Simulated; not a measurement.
Fr9+, 78 electrons, occupied as [Xe] 4f14 5d10. Method: scalar-relativistic Kohn-Sham, LDA (Slater exchange, VWN5 correlation), spin-polarised, spherical densities, finite nucleus; Fermi nuclear charge, rms radius 5.6951 fm; computed with a radial shooting solver on a logarithmic mesh with Libxc functionals. Some entries of the table are withheld. Estimate them.

orbital  occ.  eigenvalue (eV)  <r^2> (bohr^2)  r(max) (bohr)
1s          2        -101353.2       0.0003060       0.008963
2s          2        -18642.73             (1)            (2)
2p          6        -15792.27        0.004007        0.04427
3s          2        -4688.206         0.02953         0.1484
3p          6        -3884.445         0.03105         0.1498
3d         10        -3123.333         0.02576         0.1221
4s          2        -1223.130          0.1385         0.3318
4p          6        -959.7670          0.1599            (3)
4d         10        -673.6991          0.1764         0.3561
4f         14        -362.9611          0.1856         0.3136
5s          2              (4)          0.6225         0.7022
5p          6        -259.4474          0.7903         0.7796
5d         10              (5)           1.125         0.8978

Answer. 
(1) 2s <r^2> (bohr^2): 0.004605
(2) 2s r(max) (bohr): 0.05257
(3) 4p r(max) (bohr): 0.3520
(4) 5s eigenvalue (eV): -338.2691
(5) 5d eigenvalue (eV): -171.6597

The calculation behind this needed 0.28 s of wall time on one thread (processor not recorded).
